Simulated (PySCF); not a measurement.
# Identify the compound

Molecular formula: CH$_{12}$OSi$_{4}$. Simulated spectra:

1H NMR (400 MHz, computed): δ 5.78 (m, 1H), 5.63 (m, 1H), 5.06 (s, 3H), 4.21 (m, 1H), 3.65 (d, 3H), 0.06 (d, 3H).

13C{1H} NMR (computed): δ -10.5 (CH3).

- GIAO PBE0/pcSseg-1 shieldings
- geometry from GFN2-xTB
- code: PySCF
- one computed conformer, in vacuum, one averaged value for each set of equivalent atoms, non-relativistic Hamiltonian

Chemical shifts δ = σref − σ; 1H (σref 31.72) and 13C (σref 186.93) vs TMS, all at this level.

Which candidate is it?
A. C[Si@@H]([SiH3])[SiH2]O[SiH3]
B. C[Si@@H]([SiH3])O[SiH2][SiH3]
C. CO[Si@@H]([SiH3])[SiH2][SiH3]
D. [SiH3]OC([SiH3])([SiH3])[SiH3]
E. [SiH3]O[SiH2]C([SiH3])[SiH3]

## Answers

A. 

Rings plus π bonds: 0. Carbon types of the structure: 1 × CH3, leaving 9 H on heteroatoms. δC -10.5: methyl carbon bonded to Si; an electropositive neighbour leaves it electron-rich and shielded. δH 5.06: hydrogen on a silicon bonded to O. δH 4.21: hydrogen on a silicon bonded to C, 2 Si. δH 3.65: hydrogen on a silicon bonded to Si. δH 0.06: hydrogen on a methyl carbon bonded to Si; an electropositive neighbour shields it, as in TMS itself.

The others: [SiH3]O[SiH2]C([SiH3])[SiH3] would give 4 signals for carbon-bound and other non-exchanging H, not 6; C[Si@@H]([SiH3])O[SiH2][SiH3] has carbons computed at 4.7; CO[Si@@H]([SiH3])[SiH2][SiH3] has carbons computed at 55.5; [SiH3]OC([SiH3])([SiH3])[SiH3] would give 2 signals for carbon-bound and other non-exchanging H, not 6.

Shifts are as computed. Against solution values, carbons near 30 ppm lie about +3 ppm off and those near 130 ppm about +5 ppm. Of 1309 compounds with measured shifts, 239 miss one by over three times the rms of a fit or turn the order of signals round; such compounds aren't used in these exercises. No couplings were computed; multiplicities are counted from neighbouring protons, with m where these are inequivalent, close in shift, in a saturated or five-membered ring or joined by F or P, and br s for small geminal =CH2 splittings.

Run times: 5 timed runs behind this (PBE0/pcSseg-1 NMR shielding; inputs of 18 atoms) took 32 to 68 s of wall time each (median 43 s), on one thread of various Arm Neoverse and Intel Xeon processors. The hosts were shared with other jobs, which can slow a run.
